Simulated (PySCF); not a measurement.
Cf (californium, neutral) across methods

[Rn] 5f9 7s2 7p1, one real determinant (an excited configuration). Calculation: PySCF 2.14, in cc-pVDZ-X2C; scalar relativity by spin-free X2C-1e.

| method | E (hartree) | mean ε 7s α (eV) | mean ε 7s β (eV) | mean ε 7p α (eV) | Σ⟨r²⟩ (bohr²) | ⟨S²⟩ |
| --- | --- | --- | --- | --- | --- | --- |
| UHF | -32935.37736 | -8.352 | -7.193 | -4.209 | 111.7 | 12.233 |
| r2SCAN | -32944.49 | -6.166 | -5.690 | -2.492 | 108.9 | 12.161 |
| PBE | -32945.76 | -6.172 | -5.615 | -2.332 | 108.9 | 12.039 |
| PBE0 | -32944.70 | -6.869 | -6.212 | -2.879 | 109.1 | 12.061 |
| LDA | -32926.71 | -6.399 | -5.856 | -2.291 | 108.6 | 12.015 |

⟨L²⟩ = 26.76 against 42 for a pure I term, so this real determinant mixes terms. Spin-orbit coupling, absent here, splits the open shell strongly. ⟨S²⟩ = 12.23 against 12.00 shows spin contamination.
